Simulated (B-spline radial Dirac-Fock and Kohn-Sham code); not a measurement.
## Binding energies of Es⁵⁵⁺

System: einsteinium as Es⁵⁵⁺, [Kr] 4d8; nuclear rms radius 5.8505 fm (A = 252).

Method: multi-electron Dirac-Fock with separately optimised hole states, Breit and Lamb-shift corrections added in first order. Computed with a B-spline atomic structure program. Correlation and solid-state effects are left out. Energies are counted from the vacuum level. Subshells whose hole state is unreliable or did not converge are left out.

All terms are in eV, carry their sign (relaxation lowers the binding energy) and add up to the binding energy; ⟨r⟩ is the mean radius of the orbital in the initial state.

```
subshell  −ε (Koopmans)  relaxation    Gaunt  retardation      QED  binding energy  ⟨r⟩ (bohr)
      1s       142375.5      -76.82  -691.99        67.76  -333.79        141340.7       0.012
      2s        29908.1      -32.73   -89.80         7.40   -58.10         29734.8       0.050
   2p1/2        28989.4      -38.95  -148.58        13.34    -6.85         28808.4       0.040
   2p3/2        23433.4      -31.52   -91.06        22.45    -8.12         23325.1       0.051
      3s         9901.2       -9.65   -19.89         1.76   -13.89          9859.5       0.130
   3p1/2         9488.1      -10.94   -31.72         2.34    -2.10          9445.7       0.122
   3p3/2         8143.4       -8.53   -19.39         4.92    -2.36          8118.0       0.141
      4s         4455.1       -1.68    -6.43         0.68    -4.42          4443.3       0.267
   4p1/2         4262.4       -1.86    -9.91         0.82    -0.64          4250.8       0.262
   4p3/2         3829.6       -1.42    -6.02         1.67    -0.77          3823.0       0.291
      4d         3490.7       -1.55    -3.55         0.58     0.13          3486.3       0.286
```

For the deepest level, K (1s), the Breit terms make up -0.442 % of the binding energy, QED -0.236 % and orbital relaxation -0.054 %.

Going to the tabulated ground configuration of the next ion removes an electron from N4,5 (4d), computed at 3486.3 eV. NIST lists 3449 ± 5 eV as the ionisation energy of this species (theoretical), -37.28 eV from the computed value. Where a p, d or f shell is open in either ion the computed value averages over both j values and all terms, while the table refers to the lowest levels; that difference holds spin-orbit splitting (largest in heavy or highly charged ions), term energies where several electrons share open shells, and correlation, and it can reach 10 % or more.
